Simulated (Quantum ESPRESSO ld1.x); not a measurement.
All-electron atom: Am XV in [Hg] 6p1. Method: scalar-relativistic Kohn-Sham, LDA (Slater exchange, VWN5 correlation), spin-polarised, spherical densities, point nucleus; open shells are filled with parallel spins first; computed with ld1.x of Quantum ESPRESSO 7.5.

Normalised radial functions P(r) = r R(r), r in bohr:

```
   r/bohr * 6p up (the largest magnitude, 1.08, reaches the edge; | marks zero)
 0.002702                             *
 0.004229                             |*
 0.006566                             | *
  0.01028                             |  *
  0.01596                             |    *
  0.02498                             |     *
  0.03909                             |    *
   0.0607                            *|
    0.095                     *       |
   0.1487                          *  |
   0.2309                             |          *
   0.3614                             |*
   0.5611             *               |
   0.8782                             |      *
    1.375                             |                          *
    2.134                             |        *
    3.341                             *
    5.187                             *
```

6p up: eigenvalue -222.10 eV, 4 radial nodes at r = 0.0570, 0.161, 0.367, 0.801 bohr, <r> = 1.34 bohr, 90 % of the charge inside 1.85 bohr.

Timing: the run behind this took 1.1 s of wall time on one thread (processor not recorded).
